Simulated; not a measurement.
Results of a calculation; reference values are marked as such.
Task: Fr30+, configuration [Kr] 4d10 4f11 (the NIST ground configuration). Level of theory: Dirac Kohn-Sham, PBE, spin-unpolarised, spherical densities, finite nucleus; open shells fill j = l - 1/2 first; Fermi nuclear charge, rms radius 5.6951 fm (a radial shooting solver on a logarithmic mesh with Libxc functionals). Some entries of the table are withheld. Estimate them.

| orbital | occ. | eigenvalue (eV) | <1/r> (bohr^-1) |
|---|---|---|---|
| 1s1/2 | 2 | (1) | 111.3 |
| 2s1/2 | 2 | -19416.04 | 27.83 |
| 2p1/2 | 2 | -18737.23 | 27.80 |
| 2p3/2 | 4 | -15826.22 | 21.37 |
| 3s1/2 | 2 | -5476.290 | 10.20 |
| 3p1/2 | 2 | -5166.124 | (2) |
| 3p3/2 | 4 | -4502.795 | (3) |
| 3d3/2 | 4 | -3998.337 | 8.322 |
| 3d5/2 | 6 | -3859.797 | 7.962 |
| 4s1/2 | 2 | -1976.615 | 4.442 |
| 4p1/2 | 2 | -1838.208 | (4) |
| 4p3/2 | 4 | -1661.400 | (5) |
| 4d3/2 | 4 | -1436.947 | 3.609 |
| 4d5/2 | 6 | -1402.823 | 3.488 |
| 4f5/2 | 6 | -1111.947 | 3.252 |
| 4f7/2 | 5 | -1102.894 | 3.208 |
| 5s1/2 | 0 | -971.1191 | 2.228 |
| 5p1/2 | 0 | -911.6796 | (6) |
| 5p3/2 | 0 | -853.4966 | (7) |

Result: 
(1) 1s1/2 eigenvalue (eV): -102051.3
(2) 3p1/2 <1/r> (bohr^-1): 10.11
(3) 3p3/2 <1/r> (bohr^-1): 8.421
(4) 4p1/2 <1/r> (bohr^-1): 4.343
(5) 4p3/2 <1/r> (bohr^-1): 3.772
(6) 5p1/2 <1/r> (bohr^-1): 2.159
(7) 5p3/2 <1/r> (bohr^-1): 1.961

Time and hardware: the calculation behind this took 0.14 s on one thread (processor not recorded).
